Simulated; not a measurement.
The numbers below are computed, except where a source is named.
Exchange energies: the exact (Fock) value of the Kohn-Sham orbitals and density-functional approximations, in hartree. Species: Sn4+ [Kr] 4d10; Kr3+ [Ar] 3d10 4s2 4p3; Ne [Ne]. Level of theory: non-relativistic Kohn-Sham, exchange-only LDA, spin-polarised, spherical densities, point nucleus (a radial shooting solver on a logarithmic mesh with Libxc functionals). Every spin shell is full or empty, so the densities are truly spherical. Functionals are evaluated on that one density, not self-consistently.

functional      Sn4+      Kr3+        Ne
exact       -157.643  -92.6390  -11.9739
LDA          -149.90   -87.519   -10.937
B88          -157.62   -92.733   -12.034
PBE          -156.90   -92.288   -11.964
revPBE       -157.14   -92.466   -12.032
RPBE         -157.22   -92.532   -12.054
OPTX         -159.57   -93.503   -12.014
SOGGA        -153.98   -90.310   -11.556
B86b         -157.57   -92.730   -12.047
G96          -158.14   -92.981   -12.037
EV93         -157.15   -92.686   -12.271
TPSS         -157.15   -92.570   -12.073
r2SCAN       -157.46   -92.634   -12.028
Tao-Mo       -156.32   -92.044   -12.045
TASK         -154.16   -90.414   -11.681
MVS          -157.75   -92.689   -12.001

Cost: 3 timed runs behind this took 0.14 to 0.26 s of wall time each, on one thread (processor not recorded).
